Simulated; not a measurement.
Relaxation of C₃H₇AlS (12 atoms, charge 0, multiplicity 1), to a largest force component of 0.015 eV/Å in at most 40 steps.

The calculation used an electronic-structure code, RKS PBE0-D4/6-31G.

```xyz
12
Properties=species:S:1:pos:R:3:forces:R:3
C -1.490 -0.445 1.963 -2.44 3.55 0.55
C -0.750 0.582 1.528 -0.69 -0.45 0.83
S 0.840 0.227 0.829 2.10 0.12 1.52
C 0.331 0.150 -0.871 -2.97 -0.45 -1.96
Al 1.782 -0.258 -2.105 0.58 0.50 0.13
H -2.514 -0.157 2.367 1.28 -0.88 -0.35
H -1.194 -1.433 1.886 0.52 -1.97 -0.02
H -1.036 1.633 1.599 -0.09 -0.28 -0.04
H -0.193 1.126 -1.116 0.56 -0.92 -0.09
H -0.492 -0.671 -0.938 1.26 1.29 -0.14
H 1.754 -1.571 -2.964 -0.04 -0.42 -0.35
H 3.038 0.762 -2.143 -0.07 -0.10 -0.08
```

Question: Where does it end, and by what steps?

Answer: It converged. Limits of this set-up: no polarisation functions. After 38 steps the energy has fallen by 0.699 eV; H11 moved furthest, 2.00 Å. Joined: S3–Al5.

```csv
step,energy less start (eV),largest force component (eV/Å),accepted
0,0.0000,3.549,yes
2,-0.4146,1.361,yes
4,-0.4940,0.212,yes
6,-0.5135,0.318,yes
8,-0.5290,0.282,yes
10,-0.5364,0.148,yes
12,-0.5376,0.188,no
14,-0.5431,0.073,yes
16,-0.5462,0.089,yes
18,-0.5528,0.147,yes
20,-0.5628,0.236,yes
22,-0.5969,0.111,yes
24,-0.6324,0.201,yes
26,-0.6701,0.128,yes
28,-0.6840,0.205,yes
30,-0.6957,0.119,yes
32,-0.6974,0.063,yes
34,-0.6984,0.020,yes
36,-0.6989,0.034,yes
38,-0.6991,0.014,yes
```

```xyz
12
Properties=species:S:1:pos:R:3
C -1.033 -0.844 1.887
C -0.996 0.225 1.094
S 0.558 1.037 0.586
C 0.304 1.085 -1.338
Al 1.478 -0.505 -1.383
H -1.984 -1.248 2.221
H -0.132 -1.341 2.232
H -1.887 0.733 0.738
H 0.669 2.053 -1.684
H -0.763 0.975 -1.543
H 0.801 -1.954 -1.245
H 3.061 -0.271 -1.531
```

The run took 2.8 min on 1 CPU thread of a shared host.
